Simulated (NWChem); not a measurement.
System: CH$_{7}$BS; SMILES of its parts CB.S

```xyz
10

B     -0.7779    -0.6646     0.0000
H     -1.4503    -0.5533     1.0159
H     -1.4503    -0.5533    -1.0159
C      0.3725    -1.7750     0.0000
H      1.0214    -1.7453    -0.8925
H     -0.1073    -2.7691     0.0000
H      1.0214    -1.7453     0.8925
S      0.0416     1.1937     0.0000
H      0.9770     1.1198     0.9773
H      0.9770     1.1198    -0.9773
```
Atoms are numbered in this order, from 1.

Program: NWChem. Pople sets run with spherical d functions. The geometry was optimised at PBE0/def2-SVP. Level r2SCAN/6-31G*: energy and gradient on several grids; changes count from the extra-fine grid, which is no exact limit either.

```
grid     size of the energy change (μHa)  largest change of a gradient component (μHa/bohr)
-------  -------------------------------  -------------------------------------------------
xcoarse                              500                                               1000
coarse                               400                                                200
medium                                40                                                 90
fine                                < 10                                                 40
xfine                               < 10                                               < 30
```
